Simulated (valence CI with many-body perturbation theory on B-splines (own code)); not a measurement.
**E1 transitions of Og103+**

Level of theory: configuration interaction combined with many-body perturbation theory (CI+MBPT): five valence electrons over a frozen Dirac-Fock core [Ne], a basis of 9 s, 9 p, 8 d, 6 f, 3 g, 1 h functions for each j, with the one-electron correlation potential Σ1, the two-electron term Σ2, the three-electron term Σ3, Breit, model QED; selected CI, second order for the rest (own B-spline code, finite nucleus).

The last digits are not significant, and no measured levels were compared; by estimate large intervals hold to a few tenths of a per cent, small ones and those within an open d or f shell to about a per cent. Among the levels kept, up to 630 cm⁻¹ of a level comes from second order outside the variational space, and about a tenth of that is noise between levels of different J, which matters for small intervals. The start configuration was taken from a lighter ion of the sequence.

Lines 101 to 150 of 223 in falling wavelength, among levels below 46941 × 10³ cm⁻¹, chosen from the strongest by gf and those to the six lowest levels. Wavelengths and rates use the calculated energies. Electric multipoles are in the length gauge, E1 and E2 with the static RPA response of the core. Weak lines are less certain than strong ones. Lines between different terms over intervals too small for the method are left out, as are lines whose strength nearly cancels. The highest levels of a list are the least certain.

Levels are named by their leading jj configuration (3d3/2^4 stands for four electrons in 3d with j = 3/2), which in mixed levels can hold well under half, so a name can repeat and another be missing. Letters in brackets count levels of one name in rising energy.

| λ vac (nm) | Upper | Lower | A (s⁻¹) | S (a.u.) with core polarisation | S without |
| --- | --- | --- | --- | --- | --- |
| 1.254 | (3s 3p1/2^2 3p3/2 3d5/2) J=7/2 [a] | (3s^2 3p1/2 3p3/2 3d3/2) J=5/2 [b] | 1.25e+11 | 9.72e-04 | 9.78e-04 |
| 1.227 | (3s 3p1/2^2 3p3/2 3d5/2) J=5/2 [b] | (3s^2 3p1/2 3p3/2 3d3/2) J=3/2 [b] | 1.04e+11 | 5.67e-04 | 5.71e-04 |
| 1.224 | (3s 3p1/2^2 3p3/2 3d5/2) J=7/2 [b] | (3s^2 3p1/2 3p3/2 3d3/2) J=5/2 [b] | 2.07e+11 | 1.50e-03 | 1.51e-03 |
| 1.222 | (3s 3p1/2^2 3p3/2 3d5/2) J=1/2 | (3s^2 3p1/2 3p3/2 3d3/2) J=1/2 [b] | 3.92e+11 | 7.06e-04 | 7.11e-04 |
| 1.200 | (3s^2 3p1/2 3d3/2 3d5/2) J=5/2 [a] | (3s^2 3p1/2 3p3/2 3d3/2) J=3/2 [b] | 8.36e+10 | 4.28e-04 | 4.31e-04 |
| 1.193 | (3s 3p1/2^2 3p3/2 3d5/2) J=5/2 [b] | (3s^2 3p1/2 3p3/2 3d3/2) J=5/2 [b] | 1.21e+11 | 6.09e-04 | 6.13e-04 |
| 1.152 | (3s 3p1/2^2 3p3/2 3d5/2) J=3/2 [a] | (3s^2 3p1/2 3p3/2 3d3/2) J=3/2 [a] | 9.93e+10 | 3.00e-04 | 3.02e-04 |
| 1.145 | (3s^2 3p1/2 3p3/2 3d5/2) J=3/2 [a] | (3s^2 3p1/2 3p3/2^2) J=1/2 | 1.87e+10 | 5.55e-05 | 5.59e-05 |
| 1.139 | (3s^2 3p1/2 3p3/2 3d5/2) J=7/2 [a] | (3s^2 3p1/2 3p3/2^2) J=5/2 | 1.04e+10 | 6.09e-05 | 6.13e-05 |
| 1.124 | (3s 3p1/2^2 3p3/2 3d5/2) J=3/2 [a] | (3s 3p1/2^2 3p3/2^2) J=1/2 | 3.44e+11 | 9.64e-04 | 9.70e-04 |
| 1.115 | (3s 3p1/2^2 3p3/2 3d5/2) J=3/2 [a] | (3s 3p1/2^2 3p3/2^2) J=3/2 | 1.70e+12 | 4.66e-03 | 4.69e-03 |
| 1.113 | (3s^2 3p1/2 3p3/2 3d5/2) J=3/2 [a] | (3s^2 3p1/2 3p3/2^2) J=5/2 | 3.38e+11 | 9.21e-04 | 9.28e-04 |
| 1.111 | (3s 3p1/2^2 3p3/2 3d5/2) J=5/2 [b] | (3s^2 3p1/2 3p3/2 3d3/2) J=3/2 [a] | 8.72e+10 | 3.54e-04 | 3.56e-04 |
| 1.107 | (3s 3p1/2^2 3p3/2 3d5/2) J=3/2 [b] | (3s^2 3p1/2 3p3/2 3d3/2) J=1/2 [a] | 1.77e+11 | 4.73e-04 | 4.77e-04 |
| 1.107 | (3s^2 3p1/2 3p3/2 3d5/2) J=5/2 [a] | (3s^2 3p1/2 3p3/2^2) J=5/2 | 2.41e+12 | 9.67e-03 | 9.74e-03 |
| 1.106 | (3s^2 3p1/2 3d3/2 3d5/2) J=7/2 [a] | (3s^2 3p1/2 3p3/2 3d3/2) J=7/2 | 1.09e+12 | 5.83e-03 | 5.87e-03 |
| 1.101 | (3s 3p1/2^2 3p3/2 3d5/2) J=5/2 [b] | (3s^2 3p1/2 3p3/2 3d3/2) J=5/2 [a] | 2.42e+11 | 9.58e-04 | 9.65e-04 |
| 1.101 | (3s^2 3p1/2 3d3/2 3d5/2) J=5/2 [b] | (3s^2 3p1/2 3p3/2 3d3/2) J=3/2 [b] | 4.51e+12 | 1.78e-02 | 1.79e-02 |
| 1.098 | (3s^2 3p1/2 3p3/2 3d5/2) J=3/2 [a] | (3s^2 3p1/2 3p3/2^2) J=3/2 | 3.06e+12 | 8.00e-03 | 8.06e-03 |
| 1.097 | (3s^2 3p1/2 3d3/2 3d5/2) J=5/2 [a] | (3s^2 3p1/2 3p3/2 3d3/2) J=7/2 | 1.68e+11 | 6.57e-04 | 6.61e-04 |
| 1.092 | (3s^2 3p1/2 3p3/2 3d5/2) J=5/2 [a] | (3s^2 3p1/2 3p3/2^2) J=3/2 | 9.27e+11 | 3.57e-03 | 3.60e-03 |
| 1.092 | (3s 3p1/2^2 3p3/2 3d5/2) J=5/2 [a] | (3s 3p1/2^2 3p3/2^2) J=5/2 | 3.38e+12 | 1.30e-02 | 1.31e-02 |
| 1.088 | (3s^2 3p1/2 3d3/2 3d5/2) J=5/2 [a] | (3s^2 3p1/2 3p3/2 3d3/2) J=3/2 [a] | 3.21e+12 | 1.22e-02 | 1.23e-02 |
| 1.088 | (3s^2 3p1/2^2 3d5/2) J=5/2 | (3s^2 3p1/2^2 3p3/2) J=3/2 | 4.90e+12 | 1.87e-02 | 1.88e-02 |
| 1.088 | (3s^2 3p1/2 3p3/2 3d5/2) J=3/2 [b] | (3s^2 3p1/2 3p3/2^2) J=1/2 | 4.65e+12 | 1.18e-02 | 1.19e-02 |
| 1.088 | (3s^2 3p1/2 3d3/2 3d5/2) J=7/2 [a] | (3s^2 3p1/2 3p3/2 3d3/2) J=5/2 [a] | 3.87e+12 | 1.97e-02 | 1.98e-02 |
| 1.086 | (3s^2 3p1/2 3p3/2 3d5/2) J=1/2 | (3s^2 3p1/2 3p3/2^2) J=1/2 | 5.44e+12 | 6.87e-03 | 6.92e-03 |
| 1.085 | (3s 3p1/2^2 3p3/2 3d5/2) J=1/2 | (3s 3p1/2^2 3p3/2^2) J=1/2 | 4.51e+12 | 5.69e-03 | 5.73e-03 |
| 1.084 | (3s^2 3p1/2 3d3/2 3d5/2) J=9/2 | (3s^2 3p1/2 3p3/2 3d3/2) J=7/2 | 4.92e+12 | 3.09e-02 | 3.12e-02 |
| 1.084 | (3s^2 3p1/2 3d3/2 3d5/2) J=3/2 [b] | (3s^2 3p1/2 3p3/2 3d3/2) J=3/2 [b] | 1.22e+12 | 3.06e-03 | 3.08e-03 |
| 1.084 | (3s^2 3p1/2 3p3/2 3d5/2) J=5/2 [b] | (3s^2 3p1/2 3p3/2^2) J=5/2 | 1.36e+12 | 5.14e-03 | 5.18e-03 |
| 1.083 | (3s 3p1/2^2 3d3/2^2) J=3/2 | (3s^2 3p1/2 3p3/2^2) J=1/2 | 8.76e+10 | 2.20e-04 | 2.21e-04 |
| 1.081 | (3s 3p1/2^2 3p3/2 3d5/2) J=3/2 [b] | (3s 3p1/2^2 3p3/2^2) J=1/2 | 3.98e+12 | 9.95e-03 | 1.00e-02 |
| 1.080 | (3s^2 3p1/2 3d3/2 3d5/2) J=3/2 [a] | (3s^2 3p1/2 3p3/2 3d3/2) J=1/2 [a] | 1.81e+12 | 4.51e-03 | 4.54e-03 |
| 1.080 | (3s^2 3p1/2 3d3/2 3d5/2) J=3/2 [b] | (3s^2 3p1/2 3p3/2 3d3/2) J=1/2 [b] | 3.68e+12 | 9.15e-03 | 9.22e-03 |
| 1.079 | (3s^2 3p1/2 3d3/2 3d5/2) J=5/2 [a] | (3s^2 3p1/2 3p3/2 3d3/2) J=5/2 [a] | 1.99e+12 | 7.41e-03 | 7.46e-03 |
| 1.079 | (3s^2 3p1/2 3d3/2 3d5/2) J=3/2 [a] | (3s^2 3p1/2 3p3/2 3d3/2) J=3/2 [a] | 2.91e+12 | 7.23e-03 | 7.28e-03 |
| 1.079 | (3s 3p1/2^2 3p3/2 3d5/2) J=7/2 [a] | (3s 3p1/2^2 3p3/2^2) J=5/2 | 5.58e+12 | 2.77e-02 | 2.79e-02 |
| 1.077 | (3s 3p1/2^2 3p3/2 3d5/2) J=5/2 [b] | (3s 3p1/2^2 3p3/2^2) J=3/2 | 6.53e+12 | 2.41e-02 | 2.43e-02 |
| 1.076 | (3s 3p1/2^2 3p3/2 3d5/2) J=1/2 | (3s 3p1/2^2 3p3/2^2) J=3/2 | 3.69e+11 | 4.54e-04 | 4.57e-04 |
| 1.076 | (3s^2 3p1/2 3p3/2 3d5/2) J=7/2 [b] | (3s^2 3p1/2 3p3/2^2) J=5/2 | 8.10e+12 | 3.98e-02 | 4.01e-02 |
| 1.073 | (3s^2 3p1/2 3d3/2 3d5/2) J=5/2 [b] | (3s^2 3p1/2 3p3/2 3d3/2) J=5/2 [b] | 6.35e+11 | 2.33e-03 | 2.34e-03 |
| 1.073 | (3s^2 3p1/2 3d3/2 3d5/2) J=1/2 | (3s^2 3p1/2 3p3/2 3d3/2) J=1/2 [a] | 4.44e+12 | 5.42e-03 | 5.46e-03 |
| 1.073 | (3s 3p1/2^2 3p3/2 3d5/2) J=3/2 [b] | (3s 3p1/2^2 3p3/2^2) J=3/2 | 5.53e+11 | 1.35e-03 | 1.36e-03 |
| 1.072 | (3s^2 3p1/2 3d3/2 3d5/2) J=1/2 | (3s^2 3p1/2 3p3/2 3d3/2) J=3/2 [a] | 1.11e+12 | 1.36e-03 | 1.37e-03 |
| 1.071 | (3s^2 3p1/2 3d3/2 3d5/2) J=3/2 [a] | (3s^2 3p1/2 3p3/2 3d3/2) J=5/2 [a] | 5.69e+11 | 1.38e-03 | 1.39e-03 |
| 1.070 | (3s^2 3p1/2 3d3/2 3d5/2) J=7/2 [b] | (3s^2 3p1/2 3p3/2 3d3/2) J=5/2 [b] | 4.96e+12 | 2.40e-02 | 2.42e-02 |
| 1.069 | (3s 3p1/2^2 3p3/2 3d5/2) J=3/2 [a] | (3s 3p1/2^2 3p3/2^2) J=5/2 | 6.66e+11 | 1.61e-03 | 1.62e-03 |
| 1.069 | (3s^2 3p1/2 3p3/2 3d5/2) J=5/2 [b] | (3s^2 3p1/2 3p3/2^2) J=3/2 | 7.61e+12 | 2.75e-02 | 2.77e-02 |
| 1.059 | (3s^2 3p1/2 3p3/2 3d5/2) J=3/2 [b] | (3s^2 3p1/2 3p3/2^2) J=5/2 | 5.72e+11 | 1.34e-03 | 1.35e-03 |

Time and hardware: the calculation behind this needed 2.7 min of wall time on one thread of Intel Xeon Platinum 8488C (Sapphire Rapids). The host was shared with other jobs.
